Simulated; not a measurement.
System: B$_{2}$H$_{6}$ (charge 0, singlet). 
Structure (B3LYP-D3(BJ)/def2-TZVP minimum search):
SMILES: B.B
```xyz
8

B      0.8790     0.0024     0.0017
B     -0.8790    -0.0024    -0.0017
H     -0.0027     0.9741    -0.0040
H      1.4545     0.0082     1.0391
H      1.4585    -0.0002    -1.0335
H      0.0027    -0.9741     0.0040
H     -1.4585     0.0002     1.0335
H     -1.4545    -0.0082    -1.0391
```

Basis-set convergence of Hartree-Fock and CCSD correlation energies (hartree) with the program. Cores are frozen in the correlated levels unless marked. Spin-orbit coupling is left out. No relativistic terms.

```json
[
 {"basis": "def2-SVPD", "functions": "88", "E(HF)": "-52.77942", "E(corr, CCSD)": "-0.26619"},
 {"basis": "def2-TZVPPD", "functions": "176", "E(HF)": "(withheld)", "E(corr, CCSD)": "(withheld)"}
]
```

Problem. Fill in the missing entries.

Solution. 
- def2-TZVPPD, E(HF): -52.83613
- def2-TZVPPD, E(corr, CCSD): -0.29972
